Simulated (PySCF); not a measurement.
C$_{4}$H$_{11}$AlO (SMILES CC[O][AlH][CH2]C), singlet, at a GFN2-xTB geometry (such geometries of metal compounds can be far from the true shape).

The PySCF input:
```python
from pyscf import gto, scf, dft
from pyscf.prop import polarizability

mol = gto.M(
    atom='''
Al   -0.62770021    0.67268672   -0.01875958
H    -1.58998940    1.76753915    0.46232122
C    -0.52983802    0.21692995   -1.97163447
C    -1.51369798    1.10283678   -2.74641748
H    -0.76652582   -0.83885503   -2.16499728
H     0.48034484    0.35676092   -2.38159724
H    -1.27322208    2.15615501   -2.60610779
H    -2.53091862    0.95124374   -2.38686391
H    -1.49347376    0.88723703   -3.81535414
O     0.24694300   -0.02459256    1.18809161
C     1.02139160   -0.66643220    2.15850358
C     1.87266504   -1.77016498    1.54324497
H     1.66779641    0.07599293    2.64219488
H     0.35437937   -1.09110698    2.91852481
H     2.53595056   -1.34831888    0.79172837
H     2.46581770   -2.25744169    2.31274341
H     1.23127559   -2.50641059    1.06436977
''',
    basis='6-31g',
    verbose=4,
)

mf = dft.RKS(mol)
mf.xc = 'camb3lyp'
mf.kernel()
alpha = mf.Polarizability().polarizability()[2, 2]
print('alpha_zz =', alpha)
```

What does this run give for the polarisability along z, Mulliken (on the basis functions themselves) charges in atom order, total energy, nuclear repulsion energy, HOMO-LUMO gap, HOMO energy?


The polarisability along z is 76.3 bohr³ and the Mulliken (on the basis functions themselves) charges in atom order comes out as Al1 1.04, H2 -0.19, C3 -0.63, C4 -0.39, H5 0.15, H6 0.15, H7 0.14, H8 0.14, H9 0.13, O10 -0.86, C11 0.07, C12 -0.41, H13 0.13, H14 0.13, H15 0.14, H16 0.13, H17 0.14. The total energy is -476.513677 Ha, the nuclear repulsion energy is 281.2811 Eh and the HOMO-LUMO gap is 8.79 eV. The HOMO energy comes out as -8.20 eV.
